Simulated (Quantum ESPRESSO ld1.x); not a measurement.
At V, configuration [Hg] 6p1. All-electron calculation, Dirac Kohn-Sham, BLYP, spin-unpolarised, spherical densities, point nucleus; open shells fill j = l - 1/2 first. Program: ld1.x of Quantum ESPRESSO 7.5.

Radial electron density D(r) = 4 pi r^2 rho(r):

r (bohr),D(r) (e/bohr)
0.0005904,7.216
0.0007938,11.08
0.001076,17.01
0.001446,25.39
0.001945,37.07
0.002615,52.58
0.003543,72.27
0.004764,93.43
0.006405,112.8
0.008612,125.0
0.01167,125.6
0.01569,116.9
0.0211,112.0
0.02859,126.3
0.03844,152.8
0.05168,159.3
0.06948,136.5
0.09417,132.1
0.1266,153.0
0.1702,127.3
0.2289,89.59
0.3102,103.8
0.417,86.37
0.5607,43.50
0.7538,29.88
1.022,21.30
1.373,10.34
1.847,4.113
2.503,1.160
3.365,0.1671
4.524,0.008172

D(r) has 4 maxima, at r = 0.0101, 0.0470, 0.131, 0.333 bohr, and minima at 0.0203, 0.0835, 0.236 bohr, inside which lie 2.05, 11.00, 30.10 electrons.

The run behind this took 1.6 s of wall time on one thread (processor not recorded).
